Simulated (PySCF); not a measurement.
Isomers of C6H10O3Si, mass 158.040 u with the commonest isotopes. Theory: PBE0/pcSseg-1 in PySCF (dipole) on a GFN2-xTB geometry, gas phase. One conformer each, none proved a minimum here; rigid rotors.

Question: Order these by radius of gyration √(Σ m r²/M), smallest first.
A. `[O:1]=[C:2]([OH:3])[CH2:4][SiH2:5][O:6][C@:7]12[CH2:8][C@H:9]1[CH2:10]2` with O1–C2–O3–H 0°, O1–C2–C4–Si5 -86°, C2–C4–Si5–O6 -179°, C4–Si5–O6–C7 179°, Si5–O6–C7–C8 69°
B. `[CH3:1][O:2][SiH2:3][CH2:4][C:5](=[C:6]=[O:7])[C:8]([CH3:9])=[O:10]` with C1–O2–Si3–C4 -177°, O2–Si3–C4–C5 -166°, Si3–C4–C5–C6 165°, C4–C5–C8–C9 -174°
C. `[CH3:1][C:2](=[O:3])[C@@H:4]1[CH2:5][C@:6]1([SiH3:7])[O:8][CH:9]=[O:10]` with C1–C2–C4–C5 -163°, C5–C6–O8–C9 162°, C6–O8–C9–O10 -1°
D. `[O:1]=[CH:2][CH2:3][C@H:4]1[CH2:5][O:6][CH2:7][C:8](=[O:9])[SiH2:10]1` with O1–C2–C3–C4 19°, C2–C3–C4–C5 -168°, C3–C4–C5–O6 -178°, C4–C5–O6–C7 -84°, C5–O6–C7–C8 60°, O6–C7–C8–O9 165°
E. `[CH3:1][SiH:2]([CH3:3])/[CH:4]=[CH:5]/[C:6](=[O:7])[O:8][CH:9]=[O:10]` with C1–Si2–C4–C5 -120°, C4–C5–C6–O7 0°, C5–C6–O8–C9 180°, C6–O8–C9–O10 0°

Answer: C (2.235 Å), D (2.285 Å), B (2.588 Å), A (2.745 Å), E (3.016 Å).

Question: Order these by rotational constant A, smallest first.
A. `[CH3:1][O:2][SiH2:3][CH2:4][C:5](=[C:6]=[O:7])[C:8]([CH3:9])=[O:10]` with C1–O2–Si3–C4 -177°, O2–Si3–C4–C5 -166°, Si3–C4–C5–C6 165°, C4–C5–C8–C9 -174°
B. `[CH3:1][C:2](=[O:3])[C@@H:4]1[CH2:5][C@:6]1([SiH3:7])[O:8][CH:9]=[O:10]` with C1–C2–C4–C5 -163°, C5–C6–O8–C9 162°, C6–O8–C9–O10 -1°
C. `[O:1]=[CH:2][CH2:3][C@H:4]1[CH2:5][O:6][CH2:7][C:8](=[O:9])[SiH2:10]1` with O1–C2–C3–C4 19°, C2–C3–C4–C5 -168°, C3–C4–C5–O6 -178°, C4–C5–O6–C7 -84°, C5–O6–C7–C8 60°, O6–C7–C8–O9 165°
D. `[O:1]=[C:2]([OH:3])[CH2:4][SiH2:5][O:6][C@:7]12[CH2:8][C@H:9]1[CH2:10]2` with O1–C2–O3–H 0°, O1–C2–C4–Si5 -86°, C2–C4–Si5–O6 -179°, C4–Si5–O6–C7 179°, Si5–O6–C7–C8 69°
E. `[CH3:1][SiH:2]([CH3:3])/[CH:4]=[CH:5]/[C:6](=[O:7])[O:8][CH:9]=[O:10]` with C1–Si2–C4–C5 -120°, C4–C5–C6–O7 0°, C5–C6–O8–C9 180°, C6–O8–C9–O10 0°

Answer: B (1826 MHz), C (1972 MHz), A (2132 MHz), E (3327 MHz), D (3758 MHz).

Question: Order these by out-of-plane moment Σ m c² = (Ia + Ib − Ic)/2, largest first.
A. `[O:1]=[CH:2][CH2:3][C@H:4]1[CH2:5][O:6][CH2:7][C:8](=[O:9])[SiH2:10]1` with O1–C2–C3–C4 19°, C2–C3–C4–C5 -168°, C3–C4–C5–O6 -178°, C4–C5–O6–C7 -84°, C5–O6–C7–C8 60°, O6–C7–C8–O9 165°
B. `[CH3:1][SiH:2]([CH3:3])/[CH:4]=[CH:5]/[C:6](=[O:7])[O:8][CH:9]=[O:10]` with C1–Si2–C4–C5 -120°, C4–C5–C6–O7 0°, C5–C6–O8–C9 180°, C6–O8–C9–O10 0°
C. `[O:1]=[C:2]([OH:3])[CH2:4][SiH2:5][O:6][C@:7]12[CH2:8][C@H:9]1[CH2:10]2` with O1–C2–O3–H 0°, O1–C2–C4–Si5 -86°, C2–C4–Si5–O6 -179°, C4–Si5–O6–C7 179°, Si5–O6–C7–C8 69°
D. `[CH3:1][C:2](=[O:3])[C@@H:4]1[CH2:5][C@:6]1([SiH3:7])[O:8][CH:9]=[O:10]` with C1–C2–C4–C5 -163°, C5–C6–O8–C9 162°, C6–O8–C9–O10 -1°
E. `[CH3:1][O:2][SiH2:3][CH2:4][C:5](=[C:6]=[O:7])[C:8]([CH3:9])=[O:10]` with C1–O2–Si3–C4 -177°, O2–Si3–C4–C5 -166°, Si3–C4–C5–C6 165°, C4–C5–C8–C9 -174°
F. `[CH3:1][CH2:2][C@@H:3]1[SiH2:4][C:5](=[O:6])[CH2:7][O:8][C:9]1=[O:10]` with C1–C2–C3–Si4 -169°, C2–C3–Si4–C5 178°, C3–Si4–C5–O6 -159°, Si4–C5–C7–O8 36°, C5–C7–O8–C9 -56°

Answer: D (98.91 u·Å²), B (70.63 u·Å²), F (55.98 u·Å²), C (47.27 u·Å²), A (20.21 u·Å²), E (10.33 u·Å²).

```csv
SMILES,point group,Ia (u·Å²),Ib (u·Å²),Ic (u·Å²),κ,μa (D),μb (D),μc (D)
CC(=O)[C@@H]1C[C@]1([SiH3])OC=O,C1,276.72,611.42,690.31,-0.83,0.67,0.98,0.59
CO[SiH2]CC(=C=O)C(C)=O,C1,237.08,831.48,1047.90,-0.85,2.03,0.03,0.12
C[SiH](C)/C=C/C(=O)OC=O,Cs,151.91,1356.40,1367.04,-1.00,3.58,0.03,2.75
O=CC[C@H]1COCC(=O)[SiH2]1,C1,256.29,589.19,805.05,-0.66,3.84,3.95,1.32
O=C(O)C[SiH2]O[C@]12C[C@H]1C2,C1,134.47,1103.79,1143.71,-0.99,0.70,1.42,0.78
CC[C@@H]1[SiH2]C(=O)COC1=O,C1,255.71,609.36,753.12,-0.76,0.37,2.34,1.94
```

Cost: 6 timed runs behind this (PBE0/pcSseg-1 NMR shielding; inputs of 20 atoms) took 64 s to 2 min of wall time each (median 97 s), on one thread of various Arm Neoverse and Intel Xeon processors. The hosts were shared with other jobs.
